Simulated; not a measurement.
Abstraction of Cl: GeH2(CH3)Cl + C2H2F → GeH2(CH3) + C2H2ClF

Species: GeH2(CH3)Cl, singlet; C2H2F `C=[C]F`, doublet; GeH2(CH3), doublet; C2H2ClF (fluorochloroethylene) `C=C(F)Cl`, singlet. A radical takes Cl: the energy is the difference in strength between the Ge–Cl bond broken and the C–Cl bond made.

Shapes, held fixed at every level: PBE0-D4/def2-TZVP. Programs: an electronic-structure code. The zero-point and thermal change to 298 K, harmonic and unscaled (PBE0-D4/def2-TZVP), is +0.9 kJ/mol.

Estimate ΔH(298 K) of this reaction.

B2PLYP/def2-TZVPP gives ΔH(298 K) = +23.3 kJ/mol; the levels span +11.3 to +70.4. The median of the levels is +25.5. No measured value is set beside it here. Spin contamination: C2H2F (⟨S²⟩ up to 0.93). Open shells run unrestricted. Relativity is left out for Ge. Outer-core shells of Ge are correlated, in sets that cover them unevenly. Core time is wall time times threads, on shared x86 and Arm servers, and rough.

```json
{"level": "HF/def2-SVP", "kind": "Hartree–Fock", "ΔH(298 K) (kJ/mol)": "+70.4", "core time (sum over the molecules)": "–"}
{"level": "PBE-D4/def2-TZVPP", "kind": "GGA", "ΔH(298 K) (kJ/mol)": "+11.3", "core time (sum over the molecules)": "18 s"}
{"level": "r2SCAN-D4/def2-TZVPP", "kind": "meta-GGA", "ΔH(298 K) (kJ/mol)": "+26.1", "core time (sum over the molecules)": "37 s"}
{"level": "PBE0-D4/def2-TZVPP", "kind": "global hybrid", "ΔH(298 K) (kJ/mol)": "+18.7", "core time (sum over the molecules)": "21 s"}
{"level": "r2SCAN0-D4/def2-TZVPP", "kind": "global hybrid", "ΔH(298 K) (kJ/mol)": "+30.0", "core time (sum over the molecules)": "40 s"}
{"level": "wB97X-V/def2-TZVPP", "kind": "range-separated hybrid", "ΔH(298 K) (kJ/mol)": "+25.5", "core time (sum over the molecules)": "61 s"}
{"level": "B2PLYP/def2-TZVPP", "kind": "double hybrid", "ΔH(298 K) (kJ/mol)": "+23.3", "core time (sum over the molecules)": "36 s"}
```

Run times: 32 timed runs behind this (inputs of 5 to 8 atoms) needed 1.3 s to 1.7 min of wall time each (median 3.8 s), on 2 threads (processor not recorded). Of these: PBE-D4/def2-TZVPP single point (4 runs), 1.5 to 2.7 s each; PBE0-D4/def2-TZVPP single point (4 runs), 1.3 to 3.5 s each; r2SCAN-D4/def2-TZVPP single point (4 runs), 2.4 to 6 s each; r2SCAN0-D4/def2-TZVPP single point (4 runs), 2.2 to 6.5 s each; wB97X-V/def2-TZVPP single point (4 runs), 3.8 to 9.5 s each; PBE0-D4/def2-TZVP vibrational analysis (4 runs), 32 s to 1.7 min each. Each time covers all that its run computed. The program was a development build.
